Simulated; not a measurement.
The multiplicity was assumed; other spin states weren't computed. def2 core potentials replace the inner electrons of Hf, Zr.

Z-matrix (Å, degrees):
```
O
Zr 1 2.0755
O 2 2.0810 1 90.20
Zr 3 2.0810 2 117.11 1 73.43
O 4 2.0756 3 90.21 2 -73.43
Zr 3 2.0811 2 117.11 1 -73.43
O 6 2.0755 3 90.20 2 73.43
Hf 5 2.0837 4 117.19 3 -73.66
Hf 5 2.0837 4 117.19 3 73.66
Hf 7 2.0837 6 117.19 3 -73.67
O 8 2.2336 5 142.34 4 -5.30
C 11 1.2688 8 132.74 5 53.07
O 12 1.2676 11 127.51 8 -5.24
H 12 1.1198 13 116.26 6 -175.29
O 9 2.2337 5 142.34 4 5.30
C 15 1.2688 9 132.75 5 -53.05
O 16 1.2676 15 127.51 9 5.22
H 16 1.1198 17 116.26 2 175.30
O 9 2.2337 5 83.28 4 69.24
C 19 1.2688 9 132.74 5 -28.10
O 20 1.2676 19 127.51 9 -5.25
H 20 1.1198 21 116.26 4 -175.28
O 10 2.2337 7 142.35 6 -5.28
C 23 1.2688 10 132.74 7 53.08
O 24 1.2676 23 127.51 10 -5.27
H 24 1.1198 25 116.26 2 -175.28
O 8 2.2338 5 83.27 4 -69.24
C 27 1.2688 8 132.75 5 28.11
O 28 1.2676 27 127.51 8 5.24
H 28 1.1198 29 116.26 4 175.28
O 10 2.2338 7 83.28 6 -69.24
C 31 1.2688 10 132.74 7 28.11
O 32 1.2676 31 127.51 10 5.24
H 32 1.1198 33 116.26 6 175.29
O 10 2.2370 7 83.22 6 -143.75
C 35 1.2682 10 132.86 7 -27.97
O 36 1.2682 35 127.44 10 -5.45
H 36 1.1196 37 116.28 8 -175.25
O 8 2.2370 5 83.22 4 -143.75
C 39 1.2682 8 132.86 5 -27.98
O 40 1.2682 39 127.44 8 -5.43
H 40 1.1196 41 116.28 9 -175.25
O 9 2.2370 5 142.10 4 -152.51
C 43 1.2682 9 132.86 5 53.20
O 44 1.2682 43 127.44 9 -5.45
H 44 1.1196 45 116.28 10 -175.23
O 2 2.2395 1 142.22 10 -5.39
C 47 1.2681 2 132.70 1 53.42
O 48 1.2681 47 127.52 2 -5.59
H 48 1.1199 49 116.24 6 -175.10
O 6 2.2395 7 142.23 8 -5.38
C 51 1.2681 6 132.70 7 53.41
O 52 1.2681 51 127.52 6 -5.61
H 52 1.1199 53 116.24 4 -175.08
O 4 2.2395 5 142.22 8 -152.71
C 55 1.2681 4 132.70 5 53.42
O 56 1.2681 55 127.52 4 -5.61
H 56 1.1199 57 116.24 2 -175.09
O 10 2.2739 7 70.00 6 4.96
H 59 0.9733 10 116.92 7 -131.21
O 9 2.2740 5 70.00 4 -4.96
H 61 0.9733 9 116.91 5 131.20
O 8 2.2740 5 70.00 4 4.96
H 63 0.9733 8 116.91 5 -131.21
O 9 2.2800 5 69.95 4 -142.23
H 65 0.9732 9 115.74 5 -131.20
```
Charge 0, spin multiplicity 1.

### Question
Predict the HOMO–LUMO gap, LUMO, HOMO, total energy and dipole moment from PBE0-D3(BJ)/def2-SVP // PBE-D3(BJ)/def2-SVP.

### Answer

```
Item                  Value
-------------  ------------
HOMO–LUMO gap       6.55 eV
LUMO               -1.53 eV
HOMO               -8.07 eV
total energy   -85890.23 eV
dipole moment        0.10 D
```
